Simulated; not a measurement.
The numbers below are computed, except where a source is named.
Effect of the nuclear size on the einsteinium ion Es+, [Rn] 5f11 7s1. Code: a radial shooting solver on a logarithmic mesh with Libxc functionals. Model: Dirac Kohn-Sham, PBE, spin-unpolarised, spherical densities, finite nucleus; open shells fill j = l - 1/2 first; Fermi nuclear charge, rms radius 5.85 fm. The rms radius is varied about that value; shifts are against it.

rms radius (fm)  total energy shift (eV)  density at nucleus (e/bohr^3)  1s1/2 shift (meV)  2s1/2 shift (meV)  5p1/2 shift (meV)  6s1/2 shift (meV)  6p1/2 shift (meV)  7s1/2 shift (meV)  7p1/2 (empty) shift (meV)
5.0607                              -183                      1.235e+07             -69000             -12600              -19.5              -43.5              -1.78              -3.74                      0.513
5.4351                             -97.1                      1.177e+07             -36700              -6690              -10.4              -23.1             -0.951              -1.99                      0.273
5.8505                                 0                       1.12e+07              0.000              0.000              0.000              0.000              0.000              0.000                      0.000
6.1372                              68.4                      1.085e+07              25800               4710               7.35               16.3              0.674               1.40                     -0.191
6.7222                               211                       1.02e+07              79800              14500               22.8               50.2               2.09               4.31                     -0.590

Slopes of the eigenvalues against <r^2> in GHz/fm^2, as finite differences over the two radii next to the reference (eigenvalue slopes, not the field-shift constants of lines): 1s1/2 1860000, 2s1/2 339000, 5p1/2 528, 6s1/2 1170, 6p1/2 48.4, 7s1/2 101, 7p1/2 (empty) -13.8.

Time and hardware: 5 timed runs behind this needed 0.21 s of wall time each, on one thread of Arm Neoverse V2. The hosts were shared with other jobs, which can slow a run.
